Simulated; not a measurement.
Ionisation of the actinium ion Ac2+, [Rn] 7s1, to [Rn] as the strength of local exchange is varied. Method: non-relativistic Kohn-Sham, Slater X-alpha exchange (alpha = 2/3 is LDA exchange), no correlation, spin-polarised, spherical densities, point nucleus; open shells are filled with parallel spins first (spin-orbit coupling, left out, can overturn this in heavy ions); relativity is left out, which matters for an element this heavy; computed with a radial shooting solver on a logarithmic mesh with Libxc functionals.

alpha,E(Ac2+) (hartree),exchange (hartree),IE (eV),-e of the level emptied (eV),<r> of it (bohr)
0.571,-23650.2719,-335.7839,15.000,12.593 (7s),4.163
0.663,-23704.4338,-390.7511,15.573,13.204 (7s),4.083
0.667,-23706.7913,-393.1464,15.598,13.231 (7s),4.080
0.768,-23766.3956,-453.7784,16.239,13.917 (7s),3.997
0.816,-23794.7731,-482.6948,16.548,14.249 (7s),3.959
0.851,-23815.4856,-503.8208,16.775,14.494 (7s),3.932
0.92,-23856.3697,-545.5708,17.227,14.981 (7s),3.880
1.048,-23932.3912,-623.3764,18.080,15.906 (7s),3.787

NIST Atomic Spectra Database: 17.44 eV (semi-empirical). The Delta-SCF value meets it near alpha = 0.95. Relativity is left out here, which matters for elements this heavy.

Cost: 16 timed runs behind this took 0.2 to 0.22 s of wall time each (median 0.21 s), on one thread (processor not recorded).
